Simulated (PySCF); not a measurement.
Ionisation energy of Es(76+) by level of theory

Es(76+) [Ar] 3d5 [3d3/2^4 3d5/2^1, M_J = 5/2] → Es(77+) [Ar] 3d4 [3d3/2^4, M_J = 0], as a difference of total energies. Computed with PySCF 2.14 in an even-tempered Gaussian basis (15 s from 30 bohr⁻², ratio 2.8; 13 p from 39 bohr⁻², ratio 2.8; 8 d from 39 bohr⁻², ratio 2.8; 3 f from 130 bohr⁻², ratio 3), with the two-component X2C-1e Hamiltonian. Correlated levels: [Ne] frozen; the 72 highest virtual spinors dropped. "Screened" scales the spin-orbit matrix elements by Boettger's factors to mimic the two-electron term; Breit and QED terms are absent.

```json
{"method": "GHF (spin-free)", "ionisation energy (eV)": "10066.2"}
{"method": "GMP2 (spin-free)", "ionisation energy (eV)": "10066.2"}
{"method": "GHF (screened spin-orbit)", "ionisation energy (eV)": "9912.9"}
{"method": "GMP2 (screened spin-orbit)", "ionisation energy (eV)": "9912.7"}
```

Breit and QED terms and the two-electron picture change are absent.

The spin-free rows relax to the high-spin LS determinant and lack the spin-orbit shift.

The labels give the starting determinants; with spin-orbit coupling the two ends relaxed to ⟨J²⟩ = 8.75, ⟨L²⟩ = 7.44, ⟨S²⟩ = 2.69 and ⟨J²⟩ = 0.00, ⟨L²⟩ = 2.63, ⟨S²⟩ = 2.63.

For comparison: 9910 ± 110 eV (theoretical estimate listed by NIST; NIST Atomic Spectra Database, ionization energies).
